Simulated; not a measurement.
Born–Oppenheimer molecular dynamics of BCl3H4Si (9 atoms, charge 0, multiplicity 1). It starts at the highest image of a converged band. Of that band: Neighbouring images differ by up to 2.5 eV, so the band resolves the path poorly. A vibrational analysis at the climbing image gives one clearly imaginary mode, 1429i cm⁻¹: a first-order saddle point.

Theory: RHF/def2-mTZVP.

| Quantity | Value |
| --- | --- |
| ensemble | NVE (velocity Verlet) |
| time step | 0.5 fs |
| steps asked | 200 |
| starting velocities drawn for | 300 K |
| seed | 10405 |

Frames 1 fs apart, positions in Å, forces in eV/Å.

Velocities at 20.0 fs (Å/ps):

```
B 2.17 42.22 19.53
Cl -0.12 0.07 -5.17
Cl 0.29 -0.64 -0.19
Cl -1.79 -0.33 -1.70
Si 3.25 -12.31 -0.04
H -8.45 -10.00 10.95
H -1.26 -6.50 5.15
H -17.12 6.18 -9.93
H -29.87 -68.19 34.16
```

```xyz
9
Properties=species:S:1:pos:R:3:forces:R:3 time_fs=20.0 energy_less_start_eV=-1.635 T=2105
B -0.104 0.040 0.251 0.22 0.60 1.57
Cl 0.370 0.762 2.006 -0.59 0.32 -1.69
Cl 1.190 0.067 -0.992 -0.18 0.33 0.13
Cl -1.831 -0.021 -0.292 0.36 0.65 0.12
Si 0.163 -2.543 0.791 -0.53 -1.04 -0.88
H -0.103 -2.700 -0.647 0.19 -0.57 0.26
H 1.546 -2.718 1.202 0.06 -0.28 0.19
H -0.956 -3.003 1.626 0.38 -0.28 0.10
H -0.054 -1.132 0.887 0.10 0.27 0.19
9
Properties=species:S:1:pos:R:3:forces:R:3 time_fs=21.0 energy_less_start_eV=-1.640 T=2112
B -0.102 0.082 0.271 0.12 0.10 1.23
Cl 0.370 0.762 2.001 -0.59 0.34 -1.68
Cl 1.190 0.067 -0.992 -0.39 0.34 0.43
Cl -1.833 -0.022 -0.293 0.65 0.71 0.28
Si 0.166 -2.555 0.791 -0.61 -1.73 -0.64
H -0.111 -2.713 -0.635 0.22 -0.61 0.02
H 1.545 -2.725 1.208 0.14 -0.37 0.19
H -0.971 -2.998 1.617 0.44 -0.50 0.11
H -0.084 -1.197 0.922 0.02 1.71 0.05
9
Properties=species:S:1:pos:R:3:forces:R:3 time_fs=22.0 energy_less_start_eV=-1.596 T=2064
B -0.100 0.125 0.292 0.00 -0.23 0.65
Cl 0.370 0.763 1.995 -0.56 0.43 -1.54
Cl 1.190 0.066 -0.992 -0.58 0.37 0.71
Cl -1.835 -0.022 -0.295 0.91 0.79 0.44
Si 0.169 -2.569 0.791 -0.63 -2.16 -0.41
H -0.116 -2.731 -0.623 0.23 -0.61 -0.22
H 1.545 -2.737 1.216 0.16 -0.43 0.18
H -0.982 -2.998 1.608 0.48 -0.70 0.13
H -0.113 -1.246 0.958 -0.02 2.52 0.05
9
Properties=species:S:1:pos:R:3:forces:R:3 time_fs=23.0 energy_less_start_eV=-1.577 T=2043
B -0.097 0.167 0.314 -0.15 -0.57 -0.07
Cl 0.369 0.763 1.989 -0.48 0.62 -1.24
Cl 1.190 0.066 -0.992 -0.74 0.43 0.95
Cl -1.836 -0.022 -0.296 1.12 0.90 0.58
Si 0.172 -2.582 0.790 -0.68 -1.99 -0.14
H -0.119 -2.756 -0.613 0.25 -0.58 -0.41
H 1.547 -2.753 1.226 0.13 -0.43 0.14
H -0.989 -3.005 1.601 0.50 -0.86 0.16
H -0.143 -1.272 0.994 0.05 2.47 0.02
9
Properties=species:S:1:pos:R:3:forces:R:3 time_fs=24.0 energy_less_start_eV=-1.586 T=2052
B -0.095 0.209 0.336 -0.31 -0.98 -0.88
Cl 0.368 0.763 1.982 -0.36 0.90 -0.78
Cl 1.190 0.065 -0.991 -0.86 0.52 1.15
Cl -1.837 -0.021 -0.298 1.28 1.02 0.69
Si 0.174 -2.597 0.789 -0.84 -1.26 0.16
H -0.120 -2.785 -0.607 0.26 -0.51 -0.50
H 1.550 -2.772 1.237 0.05 -0.41 0.09
H -0.990 -3.020 1.596 0.50 -0.96 0.17
H -0.172 -1.274 1.030 0.27 1.67 -0.11
9
Properties=species:S:1:pos:R:3:forces:R:3 time_fs=25.0 energy_less_start_eV=-1.568 T=2032
B -0.093 0.250 0.357 -0.49 -1.44 -1.76
Cl 0.368 0.764 1.975 -0.19 1.25 -0.18
Cl 1.189 0.065 -0.991 -0.95 0.62 1.32
Cl -1.837 -0.021 -0.299 1.39 1.15 0.78
Si 0.177 -2.612 0.789 -1.04 -0.34 0.44
H -0.118 -2.820 -0.606 0.29 -0.41 -0.48
H 1.554 -2.796 1.249 -0.07 -0.36 0.03
H -0.987 -3.044 1.592 0.50 -1.00 0.17
H -0.198 -1.260 1.065 0.56 0.53 -0.32
9
Properties=species:S:1:pos:R:3:forces:R:3 time_fs=26.0 energy_less_start_eV=-1.491 T=1946
B -0.092 0.290 0.376 -0.68 -1.90 -2.71
Cl 0.367 0.765 1.968 0.02 1.61 0.52
Cl 1.189 0.065 -0.989 -1.03 0.72 1.46
Cl -1.838 -0.019 -0.300 1.47 1.28 0.86
Si 0.178 -2.627 0.788 -1.22 0.40 0.64
H -0.114 -2.859 -0.609 0.32 -0.29 -0.36
H 1.557 -2.823 1.261 -0.18 -0.30 -0.04
H -0.979 -3.078 1.589 0.49 -0.98 0.16
H -0.218 -1.242 1.097 0.80 -0.55 -0.53
9
Properties=species:S:1:pos:R:3:forces:R:3 time_fs=27.0 energy_less_start_eV=-1.373 T=1817
B -0.091 0.328 0.393 -0.89 -2.30 -3.69
Cl 0.366 0.767 1.962 0.23 1.94 1.27
Cl 1.188 0.066 -0.988 -1.09 0.82 1.57
Cl -1.838 -0.018 -0.300 1.55 1.40 0.94
Si 0.180 -2.642 0.788 -1.33 0.83 0.73
H -0.106 -2.900 -0.616 0.35 -0.16 -0.16
H 1.558 -2.853 1.273 -0.26 -0.23 -0.10
H -0.966 -3.121 1.589 0.48 -0.93 0.13
H -0.232 -1.228 1.123 0.95 -1.36 -0.69
9
Properties=species:S:1:pos:R:3:forces:R:3 time_fs=28.0 energy_less_start_eV=-1.263 T=1696
B -0.091 0.363 0.407 -1.09 -2.61 -4.63
Cl 0.365 0.769 1.955 0.43 2.16 1.98
Cl 1.186 0.066 -0.986 -1.14 0.91 1.66
Cl -1.837 -0.016 -0.301 1.63 1.48 1.03
Si 0.181 -2.656 0.788 -1.36 0.93 0.74
H -0.095 -2.943 -0.624 0.38 -0.03 0.05
H 1.557 -2.885 1.283 -0.30 -0.16 -0.16
H -0.949 -3.173 1.589 0.45 -0.85 0.10
H -0.236 -1.227 1.144 1.00 -1.84 -0.76
9
Properties=species:S:1:pos:R:3:forces:R:3 time_fs=29.0 energy_less_start_eV=-1.207 T=1635
B -0.091 0.397 0.416 -1.26 -2.81 -5.45
Cl 0.365 0.771 1.950 0.58 2.26 2.57
Cl 1.185 0.067 -0.984 -1.18 0.99 1.73
Cl -1.836 -0.014 -0.301 1.72 1.54 1.12
Si 0.181 -2.671 0.789 -1.32 0.72 0.69
H -0.081 -2.986 -0.632 0.38 0.10 0.24
H 1.553 -2.919 1.293 -0.29 -0.11 -0.20
H -0.928 -3.233 1.590 0.43 -0.74 0.04
H -0.231 -1.244 1.157 0.94 -1.97 -0.75
9
Properties=species:S:1:pos:R:3:forces:R:3 time_fs=30.0 energy_less_start_eV=-1.226 T=1655
B -0.093 0.428 0.421 -1.38 -2.91 -6.06
Cl 0.364 0.775 1.944 0.67 2.22 2.98
Cl 1.183 0.068 -0.981 -1.21 1.06 1.78
Cl -1.835 -0.012 -0.301 1.80 1.58 1.21
Si 0.181 -2.685 0.789 -1.19 0.18 0.61
H -0.063 -3.028 -0.637 0.36 0.22 0.38
H 1.546 -2.953 1.300 -0.23 -0.05 -0.22
H -0.902 -3.300 1.592 0.40 -0.60 -0.02
H -0.216 -1.279 1.163 0.79 -1.70 -0.66
9
Properties=species:S:1:pos:R:3:forces:R:3 time_fs=31.0 energy_less_start_eV=-1.299 T=1735
B -0.097 0.457 0.420 -1.42 -2.95 -6.37
Cl 0.364 0.779 1.940 0.68 2.08 3.15
Cl 1.181 0.069 -0.978 -1.24 1.12 1.80
Cl -1.833 -0.009 -0.300 1.87 1.59 1.28
Si 0.181 -2.699 0.790 -0.96 -0.73 0.48
H -0.041 -3.068 -0.639 0.31 0.32 0.44
H 1.537 -2.988 1.305 -0.12 -0.01 -0.22
H -0.873 -3.373 1.594 0.37 -0.43 -0.10
H -0.195 -1.330 1.162 0.53 -0.99 -0.47
```

Of the whole run (100 fs, mean temperature of the second half 2829 K): The conserved energy stayed within 0.5 meV per atom of its start (net change -0.13 meV per atom), so the integration is sound. The system heated up, since it started high on the potential surface and ran downhill. A run of 0.1 ps of so small a system gives no equilibrium averages. The orbitals stay closed-shell, which can raise the energy where a bond breaks towards radicals; this wasn't checked here.

Time of the run: 3.3 min on 4 threads of Arm Neoverse V1 (shared host), peak memory 0.28 GiB.
